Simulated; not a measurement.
Results at the PBE0-D4/def2-TZVP geometry: size of the dipole moment (PBE/def2-TZVPP) 1.09 D; LUMO energy (ωB97M-V/def2-TZVPP) 1.36 eV; size of the dipole moment (ωB97M-V/def2-TZVPP) 1.16 D.

Each molecule was computed in one conformer, which needn't be the lowest.

Problem. Which molecule gave them?
A. `O[SiH]1[NH][SbH]1`
B. `N[SiH](F)[CH2][AlH2]`
C. `S[SiH]1C[SiH2]C1`
D. `C=C(S)[SiH2][SiH3]`

Solution. D. The others give `S[SiH]1C[SiH2]C1`: 0.78, 1.59, 0.82; `O[SiH]1[NH][SbH]1`: 1.22, 0.54, 1.37; `N[SiH](F)[CH2][AlH2]`: 3.50, 1.41, 3.52.

Wall-clock time of a run on species here: PBE0-D4/def2-TZVP vibrational analysis, 3.6 min. It ran on 4 threads (processor not recorded). Development build of the program.
